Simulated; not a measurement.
Born–Oppenheimer molecular dynamics of FHInS (4 atoms, charge -1, multiplicity 1). It starts from a relaxed structure.

Method: RHF/def2-SVP.

```
ensemble                      : NVE (velocity Verlet)
time step                     : 0.5 fs
steps asked                   : 500
starting velocities drawn for : 500 K
seed                          : 657099
```

First frame:

```xyz
4
Properties=species:S:1:pos:R:3
F -1.684 -0.011 0.874
In 0.086 0.039 -0.080
S 1.776 -1.419 0.392
H -0.177 1.391 -1.186
```

Question: What does the run give?

Answer: All steps were run.

| Property | Result |
| --- | --- |
| steps done | 500 |
| time covered | 250 fs |
| mean temperature over the second half | 253 K |
| spread of the potential energy over the second half | 7.0 meV per atom |
| mean potential energy of the second half above the start | 16.0 meV per atom |

The conserved energy stayed within 0.034 meV per atom of its start (net change 0.017 meV per atom), so the integration is sound. Over the second half the temperature averaged 0.51 of the 500 K drawn at the start: a run that starts near a minimum puts about half its kinetic energy into the potential. A run of 0.25 ps of so small a system gives no equilibrium averages. Limits of this set-up: an anion without diffuse functions.

Question: What happens to the structure?

Answer: The same pairs are bonded in the first frame and the last. Pairs count as bonded within 1.25 times the sum of covalent radii (0.12 Å more for H–H). Another seed would give other details.

Question: How do temperature and energy run in time?

Answer: 
```csv
time (fs),T (K),potential energy less start (eV),conserved less start (meV/atom)
0,500,0.000,0.00
20.5,298,0.052,0.01
41,85,0.107,0.02
61.5,114,0.100,0.03
82,290,0.054,0.02
102.5,385,0.030,0.02
123,303,0.051,0.01
143.5,184,0.082,0.01
164,186,0.081,0.00
184.5,281,0.057,0.00
205,334,0.043,0.01
225.5,336,0.042,0.02
246,257,0.063,0.02
```

Run time: 8.3 min on 1 thread of Arm Neoverse V1 (shared host), peak memory 0.11 GiB.
